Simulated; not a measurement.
Reactions of Cl₂H₆N₂Si₂ (`N[SiH2][Si](N)(Cl)Cl`).

Isolated molecules relaxed with PBE0-D4/def2-TZVP; ΔE leaves out vibrations. CBS: MP2 limit from def2 TZ/QZ plus the TZ coupled-cluster correction, frozen cores. This one scheme is used for every species, atoms too. Functionals use def2-TZVPP. Open shells (•) are unrestricted, without spin–orbit coupling. Spin–orbit coupling would lower the free atoms: a little for Cl, Si. Elements past krypton have def2 core potentials. For Sn outer-core shells are correlated without core-valence functions, so the limit isn't a true one: a few kJ/mol of doubt a bond, and 10 to 20 or more in all where bonds break to atoms. Each species was taken in one conformer, which may not be the lowest.

| reaction | r2SCAN-D4 (kJ/mol) | CCSD/CBS(def2) (kJ/mol) | CCSD(T)/CBS(def2) (kJ/mol) |
| --- | --- | --- | --- |
| `N[SiH2][Si](N)(Cl)Cl` + `C[SiH](F)F` → `C[SiH](F)[SiH2]N` + `N[Si](F)(Cl)Cl` | 23 | 24 | 25 |
| `N[SiH2][Si](N)(Cl)Cl` + `CCN` → `CC(N)[SiH2]N` + `N[SiH](Cl)Cl` | 12 | 6 | 7 |
| `N[SiH2][Si](N)(Cl)Cl` + `[OH][AlH][Cl]` → `N[SiH2][Al]([OH])[Cl]` + `N[SiH](Cl)Cl` | 1 | 0 | 1 |
| `N[SiH2][Si](N)(Cl)Cl` + CH₄ → `C[Si](N)(Cl)Cl` + `N[SiH3]` | -5 | -11 | -9 |
| `N[SiH2][Si](N)(Cl)Cl` → `N[SiH](Cl)Cl` + `N[SiH]` | 166 | 148 | 151 |
| `N[SiH2][Si](N)(Cl)Cl` + `[OH][SnH3]` → `N[SiH2][O][SnH3]` + `N[SiH](Cl)Cl` | -129 | -140 | -136 |
| `N[SiH2][Si](N)(Cl)Cl` → 2 Cl• + 6 H• + 2 N• + 2 Si• | 4008 | 3958 | 4022 |
| `N[SiH2][Si](N)(Cl)Cl` → `Cl[Si]Cl` + `N[SiH2]N` | 161 | 145 | 147 |
| `N[SiH2][Si](N)(Cl)Cl` + `NCN` → `NCN[SiH2]N` + `N[SiH](Cl)Cl` | -62 | -70 | -68 |
| `N[SiH2][Si](N)(Cl)Cl` → `N[Si](Cl)Cl`• + `N[SiH2]`• | 296 | 327 | 333 |

Largest T1 diagnostic: 0.015, for `N[SiH2]`•.

Wall times of runs on species here (3 to 15 atoms): PBE0-D4/def2-TZVPP single point (21 runs), 0.25 to 6.5 s each on 2 to 4 threads, plus one NVIDIA H100 GPU for one of the runs; PBE0-D4/def2-TZVP vibrational analysis (16 runs), 1.7 s to 3.1 min each on 2 to 4 threads. They ran on various AMD EPYC and Arm Neoverse processors (where recorded). Some hosts and some GPUs were shared, and the program was a development build.
